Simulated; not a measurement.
Ba2+, configuration [Kr] 4d10 5s2 5p5.5 6p0.5 (fractional occupations, a model configuration). Calculated with a radial shooting solver on a logarithmic mesh with Libxc functionals: scalar-relativistic Kohn-Sham, SCAN, spin-polarised, spherical densities, finite nucleus; open shells are filled with parallel spins first (spin-orbit coupling, left out, can overturn this in heavy ions); meta-GGA in the generalised Kohn-Sham scheme; Fermi nuclear charge, rms radius 4.8378 fm.

Local quantities along the radius. ELF = 1/(1 + alpha^2) is the electron localisation function; alpha = (tau - tau_W)/tau_unif compares the Pauli kinetic energy density with that of the uniform gas (summed over spins). tau is taken from the large components.

```
   r/bohr * ELF (the largest magnitude, 0.999, reaches the edge; | marks zero)
 0.002637 |                                                      *
 0.003574 |                                                      *
 0.004883 |                                                      *
  0.00667 |                                                      *
  0.00904 |                                                      *
  0.01235 |                                                     *
  0.01674 |                                                   *
  0.02287 |                                        *
  0.03099 |                     *
  0.04234 |                  *
  0.05738 |                               *
  0.07839 |                                        *
   0.1062 |                               *
   0.1451 |                 *
   0.1967 |                               *
   0.2687 |                                         *
   0.3671 |                   *
   0.4975 |                 *
   0.6797 |                                         *
   0.9212 |                            *
    1.258 |               *
    1.706 |                                       *
     2.33 |                                        *
    3.158 |   *
    4.314 |   *
    5.847 |           *
    7.988 | *
    10.83 *
```

On this mesh the ELF has minima near r = 0.036, 0.15, 0.43, 1.3, 3.7 bohr, which separate the shells, and maxima near 0.0010 (1.00), 0.078 (0.75), 0.27 (0.76), 0.68 (0.77), 2.0 (0.81), 5.8 (0.21).

Self-consistent cycle (total energy in hartree, residual of the potential): 1: -8133.191704, 5e+00; 2: -8134.942656, 3e+00; 3: -8135.680866, 8e-01; 4: -8135.758290, 2e-01; 5: -8135.783172, 4e-02; 6: -8135.783633, 2e-02; 7: -8135.783733, 9e-03; 8: -8135.783667, 5e-03; 9: -8135.783659, 2e-03; 10: -8135.783681, 1e-03; 11: -8135.783681, 4e-04; 12: -8135.783673, 1e-04; 13: -8135.783673, 9e-05; 14: -8135.783672, 6e-05; 15: -8135.783672, 5e-05; 16: -8135.783672, 2e-05; 17: -8135.783672, 9e-06; 18: -8135.783673, 3e-06.

Timing: the calculation behind this needed 0.31 s (wall time) on one thread of Intel Xeon Platinum 8375C. The host was shared with other jobs, which can slow a run.
